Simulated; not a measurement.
Eu V, 59 electrons, occupied as [Xe] 4f5 (the NIST ground configuration).

Calculated with a radial shooting solver on a logarithmic mesh with Libxc functionals: scalar-relativistic Kohn-Sham, r2SCAN, spin-polarised, spherical densities, finite nucleus; open shells are filled with parallel spins first (spin-orbit coupling, left out, can overturn this in heavy ions); meta-GGA in the generalised Kohn-Sham scheme; Fermi nuclear charge, rms radius 5.1115 fm.

Energy parts (eV):
| part | energy |
|---|---|
| total | -295015.60 |
| kinetic | 316052.12 |
| electron-nucleus | -716008.06 |
| Hartree | 111496.87 |
| exchange-correlation | -6556.53 |

Orbitals (lengths in bohr, moments of r in powers of bohr):
orbital,occ.,eigenvalue (eV),<r^2>,<1/r>,<r>
1s up,1,-48488.60,0.0006795,70.21,0.02232
1s down,1,-48488.60,0.0006795,70.21,0.02232
2s down,1,-8027.980,0.01068,16.29,0.09509
2s up,1,-8027.967,0.01068,16.29,0.09509
2p up,3,-7154.956,0.008596,15.23,0.08391
2p down,3,-7154.956,0.008596,15.23,0.08391
3s up,1,-1818.433,0.07102,5.977,0.2493
3s down,1,-1815.945,0.07089,5.983,0.2491
3p up,3,-1545.314,0.07124,5.619,0.2479
3p down,3,-1542.822,0.07109,5.625,0.2476
3d up,5,-1179.857,0.06014,5.323,0.2262
3d down,5,-1177.913,0.05995,5.329,0.2258
4s up,1,-409.8255,0.3594,2.510,0.5646
4s down,1,-403.7989,0.3593,2.510,0.5645
4p up,3,-319.1536,0.4044,2.313,0.5966
4p down,3,-313.1022,0.4046,2.312,0.5967
4d up,5,-192.2443,0.4852,2.043,0.6474
4d down,5,-186.1628,0.4875,2.040,0.6485
5s up,1,-91.5838,1.928,1.012,1.313
5s down,1,-88.8191,1.998,0.9885,1.336
5p up,3,-67.6641,2.467,0.8829,1.482
5p down,3,-65.6627,2.561,0.8612,1.511
4f up,5,-54.6777,0.8259,1.557,0.8135
4f down,0,-49.0400,0.8903,1.528,0.8392

The highest occupied level is 4f up at -54.678 eV. The density falls to 0.001 e/bohr^3 at r = 3.11 bohr. The spin density at the nucleus is 5.01 e/bohr^3 (1s 0.01, 2s -0.37, 3s -14.33, 4s 1.88, 5s 17.82). Summed over all electrons, <r^2> = 32.39 bohr^2, which gives a Langevin (diamagnetic) susceptibility term of -25.7 x 10^-6 cm^3/mol. The electron density at the nucleus is 6.055e+05 e/bohr^3 (large components only).

Run time: the calculation behind this took 0.29 s (wall time) on one thread (processor not recorded).
